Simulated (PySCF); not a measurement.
## A survey of ²⁹Si NMR shifts

- geometry from GFN2-xTB
- shieldings: GIAO PBE0/pcSseg-1
- program: PySCF 2.14.0 with density-fitted response routines
- gas phase, single conformer, relativity neglected, one averaged value for each set of equivalent atoms

Shieldings were converted by a linear fit to measured shifts: ²⁹Si (scatter 8.9 ppm rms, 25.8 ppm with the 6 outliers that the fit left out vs TMS, solution or neat liquid). A few per cent of atoms miss by over 2 rms, more outside the fitted compound classes.

Q: Give the ²⁹Si shifts of `C=CCOC(=O)[SiH2]S[SiH3]`, `C#C[SiH2][C@H]([SiH3])S(C)(=O)=O`, `CS(=O)(=O)C[SiH2]C#C[SiH3]`, `O=C1C[SiH2]O[C@@H](S[SiH3])C1`, `O[Si@H]1C=CCN1`, `CC#C[Si@@H](C[SiH3])[Si@@H](F)[SiH3]`, `C=C(S[SiH2]C[SiH3])C(=O)O`, `C=CC[Si@@H]1[SiH2][Si@H](F)[Si@@H]1C`.

A: 
| compound | environment | δ (ppm) |
| --- | --- | --- |
| [CH2:1]=[CH:2][CH2:3][O:4][C:5](=[O:6])[SiH2:7][S:8][SiH3:9] | Si7: silicon bonded to C, S, 2 H | -47.6 |
| [CH2:1]=[CH:2][CH2:3][O:4][C:5](=[O:6])[SiH2:7][S:8][SiH3:9] | Si9: silicon bonded to S, 3 H | -51.9 |
| [CH:1]#[C:2][SiH2:3][C@H:4]([SiH3:5])[S:6]([CH3:7])(=[O:8])=[O:9] | Si3: silicon bonded to 2 C, 2 H | -69.0 |
| [CH:1]#[C:2][SiH2:3][C@H:4]([SiH3:5])[S:6]([CH3:7])(=[O:8])=[O:9] | Si5: silicon bonded to C, 3 H | -73.2 |
| [CH3:1][S:2](=[O:3])(=[O:4])[CH2:5][SiH2:6][C:7]#[C:8][SiH3:9] | Si6: silicon bonded to 2 C, 2 H | -67.6 |
| [CH3:1][S:2](=[O:3])(=[O:4])[CH2:5][SiH2:6][C:7]#[C:8][SiH3:9] | Si9: silicon bonded to C, 3 H | -88.6 |
| [O:1]=[C:2]1[CH2:3][SiH2:4][O:5][C@@H:6]([S:7][SiH3:8])[CH2:9]1 | Si4: silicon bonded to C, O, 2 H, in a 6-membered ring | -15.0 |
| [O:1]=[C:2]1[CH2:3][SiH2:4][O:5][C@@H:6]([S:7][SiH3:8])[CH2:9]1 | Si8: silicon bonded to S, 3 H | -63.1 |
| O[Si@H]1C=CCN1 | silicon bonded to C, N, O, H, in a 5-membered ring | -22.1 |
| [CH3:1][C:2]#[C:3][Si@@H:4]([CH2:5][SiH3:6])[Si@@H:7]([F:8])[SiH3:9] | Si7: silicon bonded to F, 2 Si, H | 19.2 |
| [CH3:1][C:2]#[C:3][Si@@H:4]([CH2:5][SiH3:6])[Si@@H:7]([F:8])[SiH3:9] | Si4: silicon bonded to 2 C, Si, H | -60.9 |
| [CH3:1][C:2]#[C:3][Si@@H:4]([CH2:5][SiH3:6])[Si@@H:7]([F:8])[SiH3:9] | Si6: silicon bonded to C, 3 H | -69.2 |
| [CH3:1][C:2]#[C:3][Si@@H:4]([CH2:5][SiH3:6])[Si@@H:7]([F:8])[SiH3:9] | Si9: silicon bonded to Si, 3 H | -104.6 |
| [CH2:1]=[C:2]([S:3][SiH2:4][CH2:5][SiH3:6])[C:7](=[O:8])[OH:9] | Si4: silicon bonded to C, S, 2 H | -39.9 |
| [CH2:1]=[C:2]([S:3][SiH2:4][CH2:5][SiH3:6])[C:7](=[O:8])[OH:9] | Si6: silicon bonded to C, 3 H | -71.9 |
| [CH2:1]=[CH:2][CH2:3][Si@@H:4]1[SiH2:5][Si@H:6]([F:7])[Si@@H:8]1[CH3:9] | Si6: silicon bonded to F, 2 Si, H, in a 4-membered ring | 45.4 |
| [CH2:1]=[CH:2][CH2:3][Si@@H:4]1[SiH2:5][Si@H:6]([F:7])[Si@@H:8]1[CH3:9] | Si8: silicon bonded to C, 2 Si, H, in a 4-membered ring | -39.0 |
| [CH2:1]=[CH:2][CH2:3][Si@@H:4]1[SiH2:5][Si@H:6]([F:7])[Si@@H:8]1[CH3:9] | Si4: silicon bonded to C, 2 Si, H, in a 4-membered ring | -54.4 |
| [CH2:1]=[CH:2][CH2:3][Si@@H:4]1[SiH2:5][Si@H:6]([F:7])[Si@@H:8]1[CH3:9] | Si5: silicon bonded to 2 Si, 2 H, in a 4-membered ring | -81.2 |

Q: Match the shifts -24.3, -46.0, -101.2 ppm to `C#C/C=C(/C)[SiH](C)C`, `C=C[C@]1(C(=C)C)C[SiH2]1`, `C[SiH](C=O)C=O`.

A: -24.3: C#C/C=C(/C)[SiH](C)C (silicon bonded to 3 C, H); -46.0: C[SiH](C=O)C=O (silicon bonded to 3 C, H); -101.2: C=C[C@]1(C(=C)C)C[SiH2]1 (silicon bonded to 2 C, 2 H, in a 3-membered ring).

Timing: 11 timed runs behind this (PBE0/pcSseg-1 NMR shielding; inputs of 12 to 22 atoms) took 21 s to 2.1 min of wall time each (median 90 s), on one thread of various Arm Neoverse processors. The hosts were shared with other jobs, which can slow a run.
